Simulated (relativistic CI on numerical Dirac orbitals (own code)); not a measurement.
## Forbidden lines of Lv LXXVIII

These numbers are calculated, not measured: Dirac-Coulomb-Breit CI, orbitals from a KLI potential per configuration, QED by a radiative potential, unscaled Slater integrals (own radial code, finite nucleus).

Configuration list (outside the closed core [Ar] 3d10): 4s2.4p6.4d3, 4s2.4p6.4d2.4f, 4s2.4p5.4d4, 4s2.4p5.4d3.4f, 4s.4p6.4d4, 4s.4p6.4d3.4f, 4s2.4p6.4d.4f.5s, 4s2.4p6.4d2.5s, 4s2.4p6.4d2.5p, 4s2.4p5.4d3.5s, 4s2.4p6.4d2.5d, 4s2.4p6.4d2.5f, 4s2.4p6.4d.5s.5p, 4s2.4p6.4d2.5g, 4s2.4p5.4d3.5p, 4s.4p6.4d2.4f.5s, 4p6.4d4.4f, 4s2.4p6.4d2.6s, 4s.4p6.4d3.5s, 4s2.4p6.4d2.6p, 4s2.4p6.4d2.6f, 4s2.4p6.4d2.7p, 4s2.4p6.4d.4f2, 4s2.4p6.4f3, 4s2.4p5.4d.4f3, 4s.4p6.4d.4f3, 4s2.4p6.4f2.5s, 4s2.4p6.4d.5s2, 4s2.4p6.4f.5s2, 4s2.4p5.4d.4f.5s2, 4s.4p6.4d.4f.5s2, 4s2.4p6.4d.5p2, 4s2.4p6.4f.5p2, 4s2.4p5.4d.4f.5p2, 4s.4p6.4d.4f.5p2, 4s2.4p6.5s.5p2. Double excitations out of closed p, d and f shells are left out; levels of such configurations are missing from the list, as are those of other unlisted configurations, and high levels can miss mixing partners. These lack a partner that the ground configuration has and come out too high: 4s2.4p6.4d2.5p, 4s2.4p5.4d3.5s, 4s2.4p6.4d2.5d, 4s2.4p6.4d2.5f, 4s2.4p6.4d2.5g.

```
λ vac (Å)                          Lower                          Upper  Type   A (s⁻¹)        gf  Branching (%)
   58.403         4s2.4p6.4d3 4F_7/2 [9]        4s2.4p6.4d3 2D_5/2 [37]    M1  1.78e+07  5.48e-05           14.0
   60.594        4s2.4p6.4d3 4P_3/2 [11]        4s2.4p6.4d3 2D_5/2 [37]    M1  3.60e+07  1.19e-04           28.3
   61.216        4s2.4p6.4d3 4P_5/2 [12]        4s2.4p6.4d3 2D_5/2 [37]    M1  3.10e+07  1.04e-04           24.3
   61.936         4s2.4p6.4d3 2G_7/2 [5]        4s2.4p6.4d3 2F_5/2 [16]    M1  1.65e+07  5.71e-05           41.5
   61.949         4s2.4p6.4d3 2H_9/2 [4]        4s2.4p6.4d3 2F_7/2 [15]    M1  9.35e+06  4.31e-05           31.3
   62.205         4s2.4p6.4d3 2G_7/2 [5]        4s2.4p6.4d3 2F_7/2 [15]    M1  1.27e+07  5.91e-05           42.6
   62.710         4s2.4p6.4d3 4F_5/2 [2]        4s2.4p6.4d3 4P_3/2 [11]    M1  2.80e+07  6.60e-05           24.9
   62.899         4s2.4p6.4d3 2D_5/2 [7]        4s2.4p6.4d3 2D_3/2 [17]    M1  3.49e+07  8.27e-05           74.6
   62.925        4s2.4p6.4d3 4P_3/2 [11]        4s2.4p6.4d3 2P_3/2 [36]    M1  4.32e+07  1.03e-04           35.9
   63.306         4s2.4p6.4d3 4P_3/2 [3]        4s2.4p6.4d3 4P_5/2 [12]    M1  4.06e+07  1.47e-04           58.9
   63.516  4s2.4p6.4d2.4f 4I°_13/2 [113]  4s2.4p6.4d2.4f 4I°_15/2 [228]    M1  4.09e+07  3.96e-04           53.0
   63.596        4s2.4p6.4d3 4P_5/2 [12]        4s2.4p6.4d3 2P_3/2 [36]    M1  3.82e+07  9.27e-05           31.8
   63.695        4s2.4p6.4d3 2P_1/2 [13]        4s2.4p6.4d3 2P_3/2 [36]    M1  2.97e+07  7.23e-05           24.7
   63.711         4s2.4p6.4d3 4F_7/2 [9]        4s2.4p6.4d3 2G_9/2 [35]    M1  6.46e+07  3.93e-04           54.9
   63.928        4s2.4p6.4d3 2F_5/2 [16]        4s2.4p6.4d3 2D_5/2 [37]    M1  2.00e+07  7.37e-05           15.7
   63.985         4s2.4p6.4d3 4P_3/2 [3]        4s2.4p6.4d3 4P_3/2 [11]    M1  6.80e+07  1.67e-04           60.5
   64.035         4s2.4p6.4d3 2H_9/2 [4]       4s2.4p6.4d3 2H_11/2 [14]    M1  2.34e+07  1.72e-04           99.3
   64.301      4s2.4p5.4d4 4I°_13/2 [54]     4s2.4p5.4d4 4I°_15/2 [150]    M1  2.49e+07  2.47e-04           43.8
   64.645         4s2.4p6.4d3 4P_1/2 [6]        4s2.4p6.4d3 2P_1/2 [13]    M1  7.26e+07  9.09e-05           92.9
   65.095        4s2.4p6.4d3 4F_9/2 [10]        4s2.4p6.4d3 2G_9/2 [35]    M1  4.68e+07  2.97e-04           39.8
   65.244         4s2.4p6.4d3 4F_5/2 [2]         4s2.4p6.4d3 4F_7/2 [9]    M1  8.60e+07  4.39e-04           80.1
   65.357      4s2.4p5.4d4 2K°_15/2 [57]     4s2.4p5.4d4 4I°_15/2 [150]    M1  2.61e+07  2.67e-04           45.9
   66.132         4s2.4p6.4d3 2D_3/2 [1]         4s2.4p6.4d3 4P_3/2 [3]    M1  5.09e+07  1.33e-04           99.8
   66.376         4s2.4p6.4d3 2H_9/2 [4]        4s2.4p6.4d3 4F_9/2 [10]    M1  4.09e+07  2.70e-04           63.8
   66.669         4s2.4p6.4d3 2G_7/2 [5]        4s2.4p6.4d3 4F_9/2 [10]    M1  2.30e+07  1.53e-04           35.9
   67.552         4s2.4p6.4d3 2D_3/2 [1]         4s2.4p6.4d3 4F_5/2 [2]    M1  6.60e+07  2.71e-04          100.0
   68.187         4s2.4p6.4d3 2G_7/2 [5]         4s2.4p6.4d3 4F_7/2 [9]    M1  2.09e+07  1.17e-04           19.5
   68.436         4s2.4p6.4d3 2D_5/2 [7]        4s2.4p6.4d3 2F_5/2 [16]    M1  2.19e+07  9.23e-05           54.9
   71.002   4s2.4p6.4d2.4f 4I°_11/2 [43]  4s2.4p6.4d2.4f 4I°_13/2 [113]    M1  4.77e+07  5.04e-04            6.1
   71.844         4s2.4p6.4d3 2D_5/2 [7]        4s2.4p6.4d3 4P_5/2 [12]    M1  1.83e+07  8.51e-05           26.6
```

Terms are leading LS components. Brackets give the number of a level in order of energy, since labels repeat. The list gives strong lines, with weight on those to low levels, among the lowest 400 of 9541 levels, so that lines to higher ones, which can be the strongest, are missing. Levels whose partners in the same complex of configurations lie outside the list can be far off, and so can their lines. Rates are taken at the computed energies, electric ones in the length gauge.

At this charge energies of transitions that change n are usually good to better than 1 %, and those within a shell (Δn = 0) to a few per cent.

LS names give the leading component of a level, which can be under half, so a name can repeat, a term be missing and a line seem to break the LS rules.

The calculation behind this took 21 s (wall time) on one thread of Arm Neoverse N1. The host was shared with other jobs.
